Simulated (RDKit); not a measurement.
Job for RDKit: UFF on CH4O2Si (SMILES CO[Si]O).

```python
from rdkit import Chem
from rdkit.Chem import AllChem, rdDetermineBonds

blocks = [
'''8

C    -1.29479003    0.27284280    0.04908833
O     0.12412530    0.19616672    0.02652149
Si    1.01380715   -1.17589467    0.32378450
O     2.53734195   -0.56870388    0.13699647
H    -1.65279429    0.59632709   -0.92935419
H    -1.60325676    1.00442179    0.79727804
H    -1.75215489   -0.69216888    0.29027519
H     2.62772156    0.36700901   -0.08593028
''',
]
mol = None
for b in blocks:
    f = Chem.MolFromXYZBlock(b)
    rdDetermineBonds.DetermineBonds(f, charge=0)
    mol = f if mol is None else Chem.CombineMols(mol, f)
Chem.SanitizeMol(mol)
print(Chem.MolToSmiles(Chem.RemoveHs(mol)))
ff = AllChem.UFFGetMoleculeForceField(mol, vdwThresh=100.0, ignoreInterfragInteractions=False)
e = ff.CalcEnergy()
print(f'UFF energy {e:.6f} kcal/mol')
```

It printed:

```
UFFTYPER: Warning: hybridization set to SP3 for atom 2
UFFTYPER: Unrecognized charge state for atom: 2
[H]/[O+]=[Si-]\OC
UFF energy 23.747985 kcal/mol
```

The run finished, but UFF has no parameters for the silicon (atom 2) in this charge state, so the energy can't be trusted. Bond perception also drew the molecule as a zwitterion with an O⁺=Si⁻ double bond, not as the neutral silylene CO[Si]O, and the energy is for that bonding.

Cost: roughly 0.020 core-seconds.
